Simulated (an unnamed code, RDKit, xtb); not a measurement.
Molecule: C5H12O (charge 0, singlet). SMILES: CC(C)CCO

Atoms: C1, C2, C3, C4, C5, O6, H7, H8, H9, H10, H11, H12, H13, H14, H15, H16, H17, H18. Bonds: C1-C2, C1-H7, C1-H8, C1-H9, C2-C3, C2-C4, C2-H10, C3-H11, C3-H12, C3-H13, C4-C5, C4-H14, C4-H15, C5-O6, C5-H16, C5-H17, O6-H18.

Optimised bond lengths (Å) and angles (degrees) at several levels: MMFF94 with RDKit; GFN2-xTB with xtb; PBE/def2-TZVP with the unnamed code.

```
coordinate  MMFF94  GFN2-xTB  PBE/def2-TZVP
----------  ------  --------  -------------
C1-C2          ___     1.528          1.532
C1-H7          ___     1.088          1.102
C1-H8          ___     1.087          1.100
C2-C3          ___     1.527          1.534
C2-C4        1.537     1.531          1.537
C2-H10         ___     1.096          1.106
C3-H13         ___     1.087          1.099
C4-C5          ___     1.526          1.520
C2-C1-H7       ___     110.3          110.7
C2-C1-H8     110.8     110.8          111.4
```

Q: What belongs in the gaps?

A: 
- C1-C2, MMFF94: 1.531
- C1-H7, MMFF94: 1.095
- C1-H8, MMFF94: 1.095
- C2-C3, MMFF94: 1.529
- C2-H10, MMFF94: 1.097
- C3-H13, MMFF94: 1.094
- C4-C5, MMFF94: 1.524
- C2-C1-H7, MMFF94: 111.3
